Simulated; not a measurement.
All-electron atom: the livermorium ion Lv0.5+ in [Ne] 3s2 3p(up 3, down 2.5) 3d10 4s2 4p6 4d10 4f14 5s2 5p6 5d10 5f14 6s2 6p6 6d10 7s2 7p4 (fractional occupations, a model configuration). Calculated with a radial shooting solver on a logarithmic mesh with Libxc functionals: non-relativistic Kohn-Sham, PBE, spin-polarised, spherical densities, point nucleus; open shells are filled with parallel spins first (spin-orbit coupling, left out, can overturn this in heavy ions); relativity is left out, which matters for an element this heavy.

Normalised radial functions P(r) = r R(r), r in bohr:

```
   r/bohr * 6d up, o 6d down (the largest magnitude, 1.03, reaches the edge; | marks zero, & curves that meet)
 0.002129                             &
 0.002908                             &
 0.004005                             &
 0.005515                             &
 0.007535                             &
  0.01038                             &
  0.01429                             |&
  0.01968                             |&
  0.02688                             |  &
  0.03702                             |   *o
  0.05099                             |      &
  0.06965                             |      &
  0.09592                             |   &
   0.1321                          &  |
   0.1819                   &         |
   0.2485                       &     |
   0.3422                             |       &
   0.4713                             |             &
   0.6439                             |&
   0.8867          &                  |
    1.221  &                          |
    1.682          &                  |
    2.297                    *o       |
    3.164                           & |
    4.357                             &
    5.952                             &
    8.197                             &
```

6d up: eigenvalue -40.445 eV, 3 radial nodes at r = 0.117, 0.290, 0.657 bohr, <r> = 1.34 bohr, 90 % of the charge inside 1.94 bohr. 6d down: eigenvalue -40.255 eV, 3 radial nodes at r = 0.117, 0.290, 0.657 bohr, <r> = 1.33 bohr, 90 % of the charge inside 1.93 bohr.

Time and hardware: the run behind this took 0.29 s on one thread (processor not recorded).
